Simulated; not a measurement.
Dispersion coefficients C6 (hartree bohr^6) between ground-configuration atoms and ions, from the Casimir-Polder integral (3/pi) of alpha_A(iw) alpha_B(iw). All-electron calculation, non-relativistic Kohn-Sham, LB94 model potential, spin-polarised, spherical densities, point nucleus; open shells are filled with parallel spins first. Program: a radial shooting solver on a logarithmic mesh with Libxc functionals. Response by self-consistent Sternheimer equations with the Hartree and adiabatic LDA kernel. For heavy and open-shell atoms this level of theory can miss by tens of per cent.

\begin{tabular}{lrrrrrrr}
C6 & Ni+ & C+ & Fe & V+ & Zn & N+ & Ne \\ \hline
Ni+ & 21.45 &  &  &  &  &  &  \\
C+ & 16.92 & 14.09 &  &  &  &  &  \\
Fe & 78.35 & 68.48 & 380.0 &  &  &  &  \\
V+ & 29.96 & 24.45 & 119.9 & 43.05 &  &  &  \\
Zn & 58.85 & 50.60 & 269.4 & 88.32 & 193.6 &  &  \\
N+ & 13.09 & 10.52 & 48.48 & 18.41 & 36.42 & 8.082 &  \\
Ne & 11.28 & 8.587 & 37.33 & 15.32 & 28.61 & 6.850 & 6.104 \\
\end{tabular}

Static polarisabilities (bohr^3): Ni+ ([Ar] 3d9) 6.368, C+ ([He] 2s2 2p1) 6.057, Fe ([Ar] 3d6 4s2) 47.80, V+ ([Ar] 3d4) 11.60, Zn ([Ar] 3d10 4s2) 29.96, N+ ([He] 2s2 2p2) 3.835, Ne ([Ne]) 2.591. The combination rule 2 Ca Cb / ((alpha_b/alpha_a) Ca + (alpha_a/alpha_b) Cb) gives 58.46 for Zn-Ni+, against 58.85 from the integral.

Cost: 7 timed runs behind this took 0.27 to 4.5 s of wall time each (median 0.74 s), on one thread (processor not recorded).
